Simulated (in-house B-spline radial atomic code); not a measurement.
**RPA and G0W0 on HSE06: Rn IV (Rn3+)**

Configuration [Xe] 4f14 5d10 6s2 6p3, highest spin, mean-field start HSE06. Computed with a B-spline radial code for spherical atoms: all electrons, scalar-relativistic (spin-free one-electron X2C), finite nucleus, each spin shell either full or empty, empty states to l = 9 with an (l + 1/2)⁻⁴ tail; G0W0 by contour deformation at full frequency.

Without the two-electron picture change, the correlation of inner shells comes somewhat too large for so heavy an element.

Spin-orbit coupling, left out, splits p levels strongly here.

Command:
```bash
python run_gw.py task.json out
```
Settings (radii: box in bohr, nucleus in fm):
```
Z                        86
electrons                83
configuration            [Xe] 4f14 5d10 6s2 6p3
hamiltonian              x2c
method                   hse06
lmax                     9
rms_radius               5.6915
spin_polarised           True
box_radius               14.14
intervals                67
```

Time taken, with all properties: 9.5 s on 1 thread of Arm Neoverse V1 (shared host).

Energies (hartree):

```csv
term,value
mean-field total,-23559.99791
Hartree-Fock functional on these orbitals,-23554.02671
direct second order,-8.3509
second-order exchange,2.0689
SOSEX correction,1.9591
```

What is the RPA correlation energy, and what remains with SOSEX?

RPA gives -7.4023 hartree (-2.43 eV per electron); RPA + SOSEX gives -5.4432, and the second-order doubles -6.282 hartree (no singles). SOSEX takes back 26 % of the RPA value.

Quasi-particle levels (eV):

```tsv
level	occupied	mean field	Σx - vxc	Σc	QP weight	G0W0
6p up	yes	-36.72	-3.86	?	?	?
6s down	yes	-50.18	-2.23	-2.47	0.945	-54.88
6p down	no	-32.33	5.64	-2.47	0.947	-29.151
```

G0W0 = mean field + (Σx - vxc) + Σc, with Σc (partial-wave tail included) taken at the quasi-particle energy. Only the outer levels were computed. Levels of low weight are left out.

Where does G0W0 put 6p up?

At -41.24 eV, with Σc = -0.66 eV and a quasi-particle weight of 0.948. The tabulated removal energy is 36.9 ± 1.7 eV (NIST, tabulated theory); the calculation leaves out spin-orbit coupling, Breit and QED terms, and what these don't explain is the method's own error.
